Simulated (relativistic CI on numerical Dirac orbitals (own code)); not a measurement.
# Pa³⁺: 4f photoemission

Computed with this model: Dirac-Coulomb-Breit CI, separate exchange-only KLI orbitals for each configuration, model QED, valence Slater integrals scaled by 0.8, multiplet model of photoemission in the sudden approximation; configurations [Rn] 5f2 → [Xe] 4f13 5d10 5f2 6s2 6p6; 300 K; Lorentzian 0.5 eV and Gaussian 0.6 eV FWHM. Energies are those of the free ion, without screening or charge transfer. The energies are binding energies and can lie tens of eV above those of solids. S is read from ⟨S²⟩ = S(S + 1).

Computed curve for free ion, scaled to 100 at the maximum (points under 2 are left out and the grid is thinned):

(Energy (eV), Intensity): (383.3, 2.0), (383.5, 2.4), (383.8, 3.1), (384.0, 3.8), (384.2, 4.8), (384.4, 6.3), (384.7, 10.6), (384.9, 16.5), (385.1, 27.6), (385.3, 45.6), (385.6, 79.2), (385.8, 94.8), (386.0, 100.0), (386.2, 95.4), (386.5, 73.9), (386.7, 56.8), (386.9, 43.3), (387.1, 33.3), (387.4, 21.5), (387.6, 15.2), (387.8, 10.5), (388.0, 7.4), (388.3, 4.8), (388.5, 3.8), (388.7, 3.1), (388.9, 2.6), (389.2, 2.1), (390.6, 2.3), (390.8, 2.9), (391.0, 3.1), (391.3, 2.6), (393.6, 2.1), (393.8, 2.4), (394.0, 2.9), (394.3, 4.1), (394.5, 5.5), (394.7, 7.8), (394.9, 12.2), (395.2, 26.7), (395.4, 42.5), (395.6, 57.8), (395.8, 66.4), (396.1, 66.3), (396.3, 59.7), (396.5, 49.1), (396.7, 38.5), (397.0, 27.8), (397.2, 22.2), (397.4, 16.3), (397.6, 11.0), (397.9, 6.1), (398.1, 4.4), (398.3, 3.4), (398.5, 2.6), (404.2, 2.1), (404.4, 3.4), (404.6, 4.7), (404.8, 5.1), (405.1, 3.5), (405.3, 2.1)

The ground state has S = 0.94, and the centroid lies at 390.56 eV.
